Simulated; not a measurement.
Reactions of C3H7FSn (`C=C[CH2][SnH2][F]`).

Computed with an electronic-structure code on PBE0-D4/def2-TZVP structures; ΔE is electronic, products minus reactants. CCSD(T)/CBS is the MP2 limit (def2-TZVPP, def2-QZVPP) plus CCSD(T) − MP2 in def2-TZVPP, frozen cores. This one scheme is used for every species, atoms too. Functionals use def2-TZVPP. No spin–orbit coupling; open shells (•) take unrestricted orbitals. Spin–orbit coupling would lower the free atoms: a little for C, F; strongly for Sn. Elements past krypton have def2 core potentials. For Sn outer-core shells are correlated without core-valence functions, so the limit isn't a true one: a few kJ/mol of doubt a bond, and 10 to 20 or more in all where bonds break to atoms. One conformer a species, not always the lowest.

```
                                                            reaction  B2PLYP (kJ/mol)  CCSD(T)/CBS(def2) (kJ/mol)
               `C=C[CH2][SnH2][F]` + `CCS` → `C=CCSCC` + `[F][SnH3]`               31                          32
                        `C=C[CH2][SnH2][F]` → 3 C• + F• + 7 H• + Sn•             4321                        4389
`C=C[CH2][SnH2][F]` + `OC(F)(F)F` → `[F][SnH2][O]C(F)(F)F` + propene              -55                         -51
               `C=C[CH2][SnH2][F]` + H₂O → `[OH][SnH2][F]` + propene              -45                         -34
       `C=C[CH2][SnH2][F]` + `[SiH3]S` → `C=CCS[SiH3]` + `[F][SnH3]`               41                          43
                       `C=C[CH2][SnH2][F]` → `[F][SnH]1[CH2]C[CH2]1`               -7                         -19
              `C=C[CH2][SnH2][F]` + H₂ → `[CH3][SnH2][F]` + ethylene              -58                         -52
             `C=C[CH2][SnH2][F]` + CH₃OH → `C[O][SnH2][F]` + propene              -41                         -36
                       `C=C[CH2][SnH2][F]` → `C=[CH][SnH]([CH3])[F]`              -21                         -26
         `C=C[CH2][SnH2][F]` + SiH₄ → `C=C[SiH3]` + `[CH3][SnH2][F]`              -31                         -31
```

Largest T1 diagnostic: 0.014, for `[OH][SnH2][F]`.

Wall-clock times of runs on species here (2 to 16 atoms): PBE0-D4/def2-TZVPP single point (20 runs), 0.05 to 6.5 s each on 2 to 4 threads, plus one NVIDIA H100 GPU for one of the runs; PBE0-D4/def2-TZVP vibrational analysis (18 runs), 0.15 s to 3.5 min each on 2 to 4 threads, plus one NVIDIA H100 GPU for one of the runs. They ran on various AMD EPYC, Arm Neoverse and Intel Xeon processors (where recorded). Some hosts and some GPUs were shared, so the times are rough. The program was a development build.
